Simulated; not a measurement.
Th51+, configuration [Kr] 4d3. All-electron calculation, non-relativistic Kohn-Sham, LDA (Slater exchange, Perdew-Wang correlation), spin-unpolarised, spherical densities, point nucleus; relativity is left out, which matters for an element this heavy. Program: a radial shooting solver on a logarithmic mesh with Libxc functionals.

Unscreened Slater integrals over Kohn-Sham orbitals (eV).

| integral | value |
|---|---|
| F0(4d,4d) | 76.386 |
| F2(4d,4d) | 38.962 |
| F4(4d,4d) | 26.613 |
| F0(4d,4p) | 74.557 |
| F2(4d,4p) | 38.029 |
| G1(4d,4p) | 45.662 |
| G3(4d,4p) | 29.699 |
| F0(4d,4s) | 73.918 |
| G2(4d,4s) | 34.595 |
| F0(4d,3d) | 97.334 |
| F2(4d,3d) | 29.668 |
| F4(4d,3d) | 15.056 |
| G0(4d,3d) | 9.1814 |
| G2(4d,3d) | 11.938 |
| G4(4d,3d) | 9.5045 |
| F0(4p,4p) | 73.151 |
| F2(4p,4p) | 38.126 |
| F0(4p,4s) | 72.563 |
| G1(4p,4s) | 48.627 |
| F0(4p,3d) | 92.966 |
| F2(4p,3d) | 26.527 |
| G1(4p,3d) | 8.5323 |
| G3(4p,3d) | 8.6308 |
| F0(4s,4s) | 72.048 |
| F0(4s,3d) | 91.311 |
| G2(4s,3d) | 8.0222 |
| F0(3d,3d) | 173.47 |
| F2(3d,3d) | 89.538 |
| F4(3d,3d) | 57.880 |

Derived for the open shells (J is the average intra-shell exchange parameter used in DFT+U). 4d: Racah B = F2/49 - 5 F4/441 = 0.4934 eV, C = 35 F4/441 = 2.112 eV, C/B = 4.28, F4/F2 = 0.683, J = (F2 + F4)/14 = 4.684 eV.

Timing: the run behind this took 0.08 s on one thread (processor not recorded).
